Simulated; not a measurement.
Reactions of GaH₅SSi (`S[SiH2][GaH2]`).

Calculated with an electronic-structure code (gas phase, PBE0-D4/def2-TZVP geometries, no zero-point term in ΔE). CBS: MP2 limit from def2 TZ/QZ plus the TZ coupled-cluster correction, frozen cores. This one scheme is used for every species. Functionals use def2-TZVPP. B3LYP here is the variant with VWN-RPA as its local correlation; programs differ in this. For Ga outer-core shells are correlated without core-valence functions, which leaves a few kJ/mol of doubt a bond. Scalar relativity is left out up to krypton. One conformer a species, not always the lowest. Close contacts that the SMILES don't draw, and that count in the energies: H···Ga 2.03 Å in `[SiH3]CC[SiH2][SiH2][GaH2]`.

```csv
reaction,CCSD(T)/CBS(def2) (eV)
`S[SiH2][GaH2]` + ethanol → `CC[O][GaH2]` + `[SiH3]S`,-0.50
`S[SiH2][GaH2]` + `N#CO` → `N#C[O][GaH2]` + `[SiH3]S`,-0.92
`S[SiH2][GaH2]` + `[CH3][AlH][OH]` → `[CH3][AlH][O][SiH2][GaH2]` + H₂S,-0.43
`S[SiH2][GaH2]` + PH₃ → `[PH2][GaH2]` + `[SiH3]S`,-0.35
`S[SiH2][GaH2]` + `BNC` → `BN(C)[SiH2]S` + `[GaH3]`,?
`S[SiH2][GaH2]` + H₂ → `[SiH3][GaH2]` + H₂S,0.37
`S[SiH2][GaH2]` + `[SiH3]CC[SiH3]` → `[SiH3]CC[SiH2][SiH2][GaH2]` + H₂S,0.23
`S[SiH2][GaH2]` + `BO` → `BO[SiH2]S` + `[GaH3]`,?
`S[SiH2][GaH2]` + `O[SiH2]O` → `O[SiH2]O[SiH2]S` + `[GaH3]`,-1.03
`S[SiH2][GaH2]` + CH₃SH → `C[S][GaH2]` + `[SiH3]S`,?
```

Fill in the missing values. (An estimate is asked.)

The program gave: `S[SiH2][GaH2]` + `BNC` → `BN(C)[SiH2]S` + `[GaH3]`: -0.20 eV; `S[SiH2][GaH2]` + `BO` → `BO[SiH2]S` + `[GaH3]`: -0.74 eV; `S[SiH2][GaH2]` + CH₃SH → `C[S][GaH2]` + `[SiH3]S`: -0.89 eV.

Largest T1 diagnostic: 0.015, for `N#C[O][GaH2]`.

Wall times of runs on species here (2 to 19 atoms): PBE0-D4/def2-TZVPP single point (24 runs), 0.05 to 5.5 s each on 2 to 4 threads, plus one NVIDIA H100 GPU for 2 of the runs; PBE0-D4/def2-TZVP vibrational analysis (20 runs), 0.15 s to 5.7 min each on 2 to 4 threads, plus one NVIDIA H100 GPU for one of the runs. They ran on various AMD EPYC, Arm Neoverse and Intel Xeon processors (where recorded). Some hosts and some GPUs were shared with other jobs. The program was a development build.
